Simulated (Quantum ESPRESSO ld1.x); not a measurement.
All-electron atom: Md II in [Rn] 5f12.5 7s1 7p0.5 (fractional occupations, a model configuration).

Method: scalar-relativistic Kohn-Sham, LDA (Slater exchange, Perdew-Zunger correlation), spin-polarised, spherical densities, point nucleus; open shells are filled with parallel spins first; computed with ld1.x of Quantum ESPRESSO 7.5.

Energy parts (eV):
part                      energy
total                  -969716.6
kinetic                1198782.8
electron-nucleus      -2508661.3
Hartree                 354970.1
exchange-correlation    -14808.1

Orbitals (lengths in bohr, moments of r in powers of bohr):
| orbital | occ. | eigenvalue (eV) | <1/r> | <r^4> |
|---|---|---|---|---|
| 1s up | 1 | -146597 | 148.0 | 1.161e-07 |
| 1s down | 1 | -146597 | 148.0 | 1.161e-07 |
| 2s up | 1 | -28452.0 | 34.88 | 0.00001514 |
| 2s down | 1 | -28452.0 | 34.88 | 0.00001514 |
| 2p up | 3 | -22701.1 | 27.26 | 0.00001548 |
| 2p down | 3 | -22701.1 | 27.26 | 0.00001548 |
| 3s up | 1 | -7396.14 | 12.69 | 0.0005336 |
| 3s down | 1 | -7395.92 | 12.69 | 0.0005335 |
| 3p up | 3 | -5835.68 | 10.60 | 0.0006946 |
| 3p down | 3 | -5835.44 | 10.60 | 0.0006946 |
| 3d up | 5 | -4687.25 | 9.711 | 0.0005443 |
| 3d down | 5 | -4687.06 | 9.711 | 0.0005443 |
| 4s up | 1 | -1988.24 | 5.562 | 0.01031 |
| 4s down | 1 | -1988.07 | 5.562 | 0.01031 |
| 4p up | 3 | -1481.42 | 4.737 | 0.01522 |
| 4p down | 3 | -1481.26 | 4.737 | 0.01522 |
| 4d up | 5 | -1044.16 | 4.271 | 0.01864 |
| 4d down | 5 | -1043.98 | 4.271 | 0.01864 |
| 4f up | 7 | -604.449 | 3.932 | 0.01869 |
| 4f down | 7 | -604.215 | 3.932 | 0.01867 |
| 5s up | 1 | -467.275 | 2.584 | 0.1652 |
| 5s down | 1 | -466.623 | 2.585 | 0.1650 |
| 5p up | 3 | -303.866 | 2.180 | 0.2853 |
| 5p down | 3 | -303.072 | 2.181 | 0.2849 |
| 5d up | 5 | -153.201 | 1.832 | 0.5468 |
| 5d down | 5 | -152.314 | 1.833 | 0.5466 |
| 5f up | 7 | -16.7881 | 1.264 | 4.290 |
| 5f down | 5.5 | -15.9211 | 1.263 | 4.296 |
| 6s up | 1 | -73.3348 | 1.092 | 3.997 |
| 6s down | 1 | -72.5638 | 1.090 | 4.013 |
| 6p up | 3 | -35.8822 | 0.8282 | 11.61 |
| 6p down | 3 | -35.2355 | 0.8277 | 11.51 |
| 7s up | 1 | -11.7039 | 0.3798 | 216.4 |
| 7s down | 0 | -10.6491 | 0.3816 | 223.5 |
| 7p up | 0.5 | -6.4728 | 0.2730 | 777.3 |
| 7p down | 0 | -5.5248 | 0.2611 | 979.2 |

The highest occupied level is 7p up at -6.473 eV. The configuration is held as typed, so some empty levels lie below it. Summed over all electrons, <r^2> = 73.82 bohr^2, which gives a Langevin (diamagnetic) susceptibility term of -58.5 x 10^-6 cm^3/mol.

Time and hardware: the run behind this needed 1.2 s on one thread (processor not recorded).
